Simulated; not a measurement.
Compare A (`C[SiH2]C(=O)O`) with its isomer B (`C=C[SiH](O)O`).

Isolated molecules relaxed with PBE0-D4/def2-TZVP; ΔE leaves out vibrations. CCSD(T)/CBS adds triple-zeta CCSD(T) − MP2 to the extrapolated MP2 energy (def2 sets, frozen cores). DFT in def2-TZVPP. Each species was taken in one conformer, which may not be the lowest.

(1) Which isomer does CCSD(T)/CBS put lower? Give the gap. (Estimate.)

(2) Give E(B) − E(A) in kcal/mol with HF/def2-TZVPP, PBE-D4, CCSD/def2-TZVPP, MP2/def2-TZVPP, CCSD(T)/def2-TZVPP, BLYP-D4, r2SCAN-D4. (Estimate.)

(3) Does the order hold for the free energy at 298.15 K (harmonic terms from PBE0-D4)? (An estimate is asked.)

Largest T1 diagnostic: 0.015.

Results:

(1) The program gave: B, by 47.4 kcal/mol.

(2) The calculation gave: HF/def2-TZVPP -47.6, PBE-D4 -35.3, CCSD/def2-TZVPP -46.6, MP2/def2-TZVPP -47.1, CCSD(T)/def2-TZVPP -45.3, BLYP-D4 -39.2, r2SCAN-D4 -40.6. None reverses the order clearly.

(3) The calculation gave: Yes: G(B) − G(A) = -44.8 kcal/mol, for one conformer each. Modes under 60 cm⁻¹, often nearly free rotors, make the harmonic entropy too high.

From r2SCAN to r2SCAN0 (25 % exact exchange), in def2-TZVPP and without D4, E(B) − E(A) moves by −2.7 kcal/mol. At CCSD(T), def2-SVP lies +15.9 kcal/mol from the extrapolated value and def2-TZVPP +2.1 kcal/mol.

Wall times of runs on species here (11 atoms): BLYP-D4/def2-TZVPP single point (2 runs), 1.8 to 1.9 s each; PBE0-D4/def2-TZVPP single point (2 runs), 2.5 to 2.6 s each; PBE0-D4/def2-TZVP relaxation (2 runs), 26 to 29 s each; CCSD(T)/def2-TZVPP single point (2 runs), 2.3 to 2.5 min each. They ran on 4 threads of Arm Neoverse V1 or Arm Neoverse V2. The hosts were shared with other jobs. The program was a development build.
